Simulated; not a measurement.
Reactions of CH9GaSi2 (`[SiH3][SiH2][CH2][GaH2]`).

Program: an electronic-structure code. Geometries: PBE0-D4/def2-TZVP. ΔE: electronic, gas phase. CCSD(T)/CBS is the MP2 limit (def2-TZVPP, def2-QZVPP) plus CCSD(T) − MP2 in def2-TZVPP, frozen cores. This one scheme is used for every species. DFT in def2-TZVPP. B3LYP here is the variant with VWN-RPA as its local correlation; programs differ in this. For Ga outer-core shells are correlated without core-valence functions, which leaves a few kJ/mol of doubt a bond. Scalar relativity is left out up to krypton. One conformer a species, not always the lowest. Close contacts that the SMILES don't draw, and that count in the energies: Ga···S 2.62 Å in `S[CH2][GaH2]`.

```
                                                                            reaction  MP2/CBS(def2) (eV)  B3LYP-D4 (eV)  PBE-D4 (eV)  CCSD(T)/CBS(def2) (eV)
       `[SiH3][SiH2][CH2][GaH2]` + `C=C(F)S` → `C=C(F)S[SiH3]` + `[SiH3][CH2][GaH2]`               -0.69          -0.57        -0.47                   -0.60
           `[SiH3][SiH2][CH2][GaH2]` + `CC#CS` → `CC#CS[SiH3]` + `[SiH3][CH2][GaH2]`               -0.71          -0.57        -0.47                   -0.59
 `[SiH3][SiH2][CH2][GaH2]` + `N1[SiH2]P1` → `[SiH3]N1[SiH2]P1` + `[SiH3][CH2][GaH2]`               -0.84          -0.74        -0.50                   -0.74
               `[SiH3][SiH2][CH2][GaH2]` + `OBF` → `FBO[SiH2][SiH3]` + `[CH3][GaH2]`               -0.69          -0.76        -0.59                   -0.70
                          `[SiH3][SiH2][CH2][GaH2]` → `[SiH3][CH2][GaH2]` + `[SiH2]`                2.62           2.44         2.64                    2.47
`[SiH3][SiH2][CH2][GaH2]` + `O=C[SiH2]F` → `O=C[SiH](F)[SiH3]` + `[SiH3][CH2][GaH2]`                0.07           0.03         0.02                    0.05
                   `[SiH3][SiH2][CH2][GaH2]` + H₂S → `S[CH2][GaH2]` + `[SiH3][SiH3]`                0.56           0.55         0.47                    0.55
             `[SiH3][SiH2][CH2][GaH2]` + `O=CO` → `O=CO[SiH2][SiH3]` + `[CH3][GaH2]`               -0.67          -0.71        -0.56                   -0.68
             `[SiH3][SiH2][CH2][GaH2]` + `BC=C` → `C=CB[SiH2][SiH3]` + `[CH3][GaH2]`                0.26           0.15         0.05                    0.20
                       `[SiH3][SiH2][CH2][GaH2]` + H₂S → `[SiH3][SiH2]CS` + `[GaH3]`                0.74           0.63         0.63                    0.72
```

Largest T1 diagnostic: 0.016, for `O=CO`.

Wall-clock times of runs on species here (3 to 14 atoms): PBE-D4/def2-TZVPP single point (23 runs), 0.2 to 4 s each; PBE0-D4/def2-TZVPP single point (23 runs), 0.25 to 4.9 s each; PBE0-D4/def2-TZVP relaxation (23 runs), 0.6 to 73 s each; MP2/def2-QZVPP single point (18 runs), 8.5 to 47 s each; CCSD(T)/def2-TZVPP single point (23 runs), 0.3 s to 16 min each; PBE0-D4/def2-TZVP vibrational analysis (16 runs), 0.9 s to 3.2 min each. They ran on 2 to 4 threads of various AMD EPYC, Arm Neoverse and Intel Xeon processors (where recorded). Some hosts were shared, so the times are rough. The program was a development build.
